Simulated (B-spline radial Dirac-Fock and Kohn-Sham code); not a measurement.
Method: Dirac-Fock ΔSCF + Breit + QED. Computed with a radial finite-basis atomic code. Free neutral atoms.

Task: Order these X-ray lines by photon energy, lowest first.
A. Xe Lβ2
B. Rh Lβ7
C. Am Mα2
D. Ag Lβ4
E. Pu Mζ1
F. Tb Lℓ

Result: E (2648.6 eV), B (3007.6 eV), D (3207.0 eV), C (3431.7 eV), A (4720.6 eV), F (5547.5 eV).
